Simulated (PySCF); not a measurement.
Isomers of C4H9ClSi, one conformer each. Computed, not measured: core-valence-separated Tamm–Dancoff BHandHLYP/aug-pcX-1 (pcseg-1 on H, def2-SVPD on Si, def2-SVPD on Cl) in PySCF, non-relativistic, gas phase, PBE0-D3(BJ)/def2-SVP geometry. No empirical shift is added; at this level the pattern usually sits a few eV under experiment.

P. `[SiH3][C@H]1C[C@H](Cl)C1`
Q. `Cl[SiH]1CCCC1`

Main lines, eV (oscillator strength):
1. C K: 285.2 (0.067), 285.6 (0.013), 285.9 (0.032), 286.1 (0.034), 286.2 (0.034)
2. C K: 285.3 (0.024), 285.6 (0.015), 285.6 (0.015), 285.6 (0.012), 285.7 (0.017)
Listed: the first five lines at most of each edge with a tenth or more of its strongest line's intensity; roots within 0.03 eV on the same or equivalent atoms are summed. Only the lowest roots were sought, and the top ones are left out.

Q: Which spectrum belongs to which isomer?

A: 1 = P, 2 = Q.
- P: first C line listed at 285.2 eV, hole on the sp3 C–Cl carbon.
- Q: first C line listed at 285.3 eV, hole on the sp3 carbon bound to silicon.

Q: What are the ground-state energies of the isomers at BHandHLYP/aug-pcX-1 (pcseg-1 on H, def2-SVPD on Si, def2-SVPD on Cl), relative to the lowest?

A: P 264.8, Q 0.0 kJ/mol (electronic energies on these geometries, no dispersion or zero-point terms).

Time and hardware: of two timed runs behind this (inputs of 15 atoms), the shorter needed 48 s of wall time and the longer 52 s, on one thread (processor not recorded).
